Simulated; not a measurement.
Es65+, configuration [Ar] 3d10 4s2 4p4.

Calculated with a radial shooting solver on a logarithmic mesh with Libxc functionals: Dirac Kohn-Sham, PBE, spin-unpolarised, spherical densities, finite nucleus; open shells fill j = l - 1/2 first; Fermi nuclear charge, rms radius 5.85 fm (estimated from 0.836 A^(1/3) + 0.57 fm).

Energy parts (eV):
| part | energy |
|---|---|
| total | -824208.00 |
| kinetic | 1079449.52 |
| electron-nucleus | -2025654.77 |
| Hartree | 132450.72 |
| exchange-correlation | -10453.47 |

Orbitals (lengths in bohr, moments of r in powers of bohr; r(max) is where P^2 peaks):
orbital  occ.  eigenvalue (eV)    r(max)      <r^2>
1s1/2       2        -142694.3  0.007067  0.0002116
2s1/2       2        -30701.37   0.04323   0.003066
2p1/2       2        -29869.07   0.03011   0.002070
2p3/2       4        -24303.88   0.03997   0.003217
3s1/2       2        -10760.45    0.1217    0.01935
3p1/2       2        -10386.24    0.1119    0.01716
3p3/2       4        -9029.644    0.1307    0.02266
3d3/2       4        -8461.760   0.09960    0.01671
3d5/2       6        -8194.655    0.1045    0.01812
4s1/2       2        -5226.392    0.2566    0.07525
4p1/2       2        -5058.540    0.2503    0.07257
4p3/2       2        -4587.817    0.2792    0.08847
4d3/2       0        -4339.960    0.2613    0.08050
4d5/2       0        -4245.462    0.2687    0.08465
5s1/2       0        -3079.075    0.4515     0.2112

The highest occupied level is 4p3/2 at -4587.8 eV. The density falls to 0.001 e/bohr^3 at r = 0.71 bohr. Summed over all electrons, <r^2> = 0.8354 bohr^2, which gives a Langevin (diamagnetic) susceptibility term of -0.662 x 10^-6 cm^3/mol.

Run time: the calculation behind this took 0.1 s of wall time on one thread (processor not recorded).
